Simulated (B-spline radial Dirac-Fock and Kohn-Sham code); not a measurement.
Ionisation of each subshell: Mt⁸⁸⁺

System: Mt⁸⁸⁺, configuration [Ar] 3d3 (predicted ground configuration); nuclear rms radius 6.0196 fm (A = 277).

Level of theory: Dirac-Fock energy differences between relaxed states, corrected for Breit and QED terms; a radial atomic solver. The model has no electron correlation. Energies are counted from the vacuum level.

All terms are in eV, carry their sign (relaxation lowers the binding energy) and add up to the binding energy; ⟨r⟩ is the mean radius of the orbital in the initial state.

```
subshell  −ε (Koopmans)  relaxation    Gaunt  retardation      QED  binding energy  ⟨r⟩ (bohr)
      1s       187028.7      -56.76  -979.93        94.23  -478.26        185608.0       0.010
      2s        44050.9      -14.78  -132.35        11.00   -90.82         43823.9       0.042
   2p1/2        43067.6      -20.17  -213.40        13.40   -17.52         42830.0       0.033
   2p3/2        33652.7      -12.80  -115.80        30.03   -14.20         33539.9       0.046
      3s        16860.1       -2.08   -33.46         3.54   -22.66         16805.5       0.108
   3p1/2        16442.5       -2.79   -51.84         3.44    -5.33         16386.0       0.100
   3p3/2        13946.7       -1.67   -29.10         8.50    -4.97         13919.5       0.119
      3d        13181.8       -2.21   -17.12         3.23     0.07         13165.8       0.107
```

For the deepest level, K (1s), the Breit terms make up -0.477 % of the binding energy, QED -0.258 % and orbital relaxation -0.031 %.

Going to the tabulated ground configuration of the next ion removes an electron from M4,5 (3d), computed at 13165.8 eV. NIST lists 13400 ± 300 eV as the ionisation energy of this species (theoretical), +234.18 eV from the computed value, within the stated uncertainty.
